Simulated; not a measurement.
The numbers below are computed, except where a source is named.
Th IV, 87 electrons, occupied as [Rn] 5f1 (the NIST ground configuration). Level of theory: Dirac Kohn-Sham, LDA (Slater exchange, Perdew-Wang correlation), spin-unpolarised, spherical densities, finite nucleus; open shells fill j = l - 1/2 first; Fermi nuclear charge, rms radius 5.7848 fm (a radial shooting solver on a logarithmic mesh with Libxc functionals).

Unscreened Slater integrals over Kohn-Sham orbitals (hartree). Large and small components are both included. Empty in this configuration: 5f7/2.

integral,value
"F0(5f5/2,5f5/2)",0.58274
"F2(5f5/2,5f5/2)",0.28545
"F4(5f5/2,5f5/2)",0.18382
"F0(5f5/2,6p3/2)",0.50501
"F2(5f5/2,6p3/2)",0.23713
"G2(5f5/2,6p3/2)",0.17521
"G4(5f5/2,6p3/2)",0.12675
"F0(5f5/2,6p1/2)",0.54396
"G2(5f5/2,6p1/2)",0.21455
"F0(5f5/2,6s1/2)",0.57860
"G3(5f5/2,6s1/2)",0.19998
"F0(5f5/2,5f7/2)",0.57605
"F2(5f5/2,5f7/2)",0.28196
"F4(5f5/2,5f7/2)",0.18148
"G2(5f5/2,5f7/2)",0.28173
"G4(5f5/2,5f7/2)",0.18136
"G6(5f5/2,5f7/2)",0.13208
"F0(6p3/2,6p3/2)",0.46534
"F2(6p3/2,6p3/2)",0.25565
"F0(6p3/2,6p1/2)",0.49040
"G2(6p3/2,6p1/2)",0.25604
"F0(6p3/2,6s1/2)",0.51076
"G1(6p3/2,6s1/2)",0.30633
"F0(6p3/2,5f7/2)",0.50113
"F2(6p3/2,5f7/2)",0.23760
"G2(6p3/2,5f7/2)",0.17887
"G4(6p3/2,5f7/2)",0.12888
"F0(6p1/2,6p1/2)",0.52226
"F0(6p1/2,6s1/2)",0.54887
"G1(6p1/2,6s1/2)",0.37662
"F0(6p1/2,5f7/2)",0.53901
"G4(6p1/2,5f7/2)",0.15357
"F0(6s1/2,6s1/2)",0.58149
"F0(6s1/2,5f7/2)",0.57259
"G3(6s1/2,5f7/2)",0.20016
"F0(5f7/2,5f7/2)",0.56958
"F2(5f7/2,5f7/2)",0.27874
"F4(5f7/2,5f7/2)",0.17935
"F6(5f7/2,5f7/2)",0.13059

Time and hardware: the calculation behind this took 0.19 s of wall time on one thread (processor not recorded).
